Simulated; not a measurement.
Species: Cn. Configuration: [Rn] 5f14 6d9.5 7s2 7p0.5 (fractional occupations, a model configuration).

Calculated with a radial shooting solver on a logarithmic mesh with Libxc functionals: scalar-relativistic Kohn-Sham, SCAN, spin-unpolarised, spherical densities, finite nucleus; meta-GGA in the generalised Kohn-Sham scheme; Fermi nuclear charge, rms radius 6.07 fm (estimated from 0.836 A^(1/3) + 0.57 fm).

Energy parts (Ry):
| part | energy |
|---|---|
| total | -93831.9921 |
| kinetic | 124175.1847 |
| electron-nucleus | -250063.3075 |
| Hartree | 33423.0006 |
| exchange-correlation | -1366.8699 |

Orbitals (lengths in bohr, moments of r in powers of bohr; r(max) is where P^2 peaks):
| orbital | occ. | eigenvalue (Ry) | <r^2> | r(max) |
|---|---|---|---|---|
| 1s | 2 | -14136.16 | 0.0001406 | 0.005268 |
| 2s | 2 | -2880.897 | 0.002042 | 0.03428 |
| 2p | 6 | -2164.237 | 0.002130 | 0.03183 |
| 3s | 2 | -773.1454 | 0.01330 | 0.09926 |
| 3p | 6 | -581.5711 | 0.01600 | 0.1078 |
| 3d | 10 | -464.8782 | 0.01370 | 0.08954 |
| 4s | 2 | -221.2135 | 0.05945 | 0.2203 |
| 4p | 6 | -159.1608 | 0.07526 | 0.2464 |
| 4d | 10 | -114.5715 | 0.08135 | 0.2493 |
| 4f | 14 | -73.26512 | 0.07367 | 0.2105 |
| 5s | 2 | -57.18740 | 0.2303 | 0.4394 |
| 5p | 6 | -36.65566 | 0.3079 | 0.5037 |
| 5d | 10 | -20.39683 | 0.3951 | 0.5531 |
| 6s | 2 | -10.08433 | 0.9643 | 0.8743 |
| 5f | 14 | -5.54698 | 0.5839 | 0.6112 |
| 6p | 6 | -4.66764 | 1.526 | 1.061 |
| 7s | 2 | -0.80353 | 6.649 | 2.071 |
| 6d | 9.5 | -0.75091 | 3.459 | 1.382 |
| 7p | 0.5 | -0.11340 | 21.90 | 3.043 |

The highest occupied level is 7p at -1.543 eV. Summed over all electrons, <r^2> = 85.32 bohr^2, which gives a Langevin (diamagnetic) susceptibility term of -67.6 x 10^-6 cm^3/mol.

Time and hardware: the calculation behind this took 0.15 s (wall time) on one thread (processor not recorded).
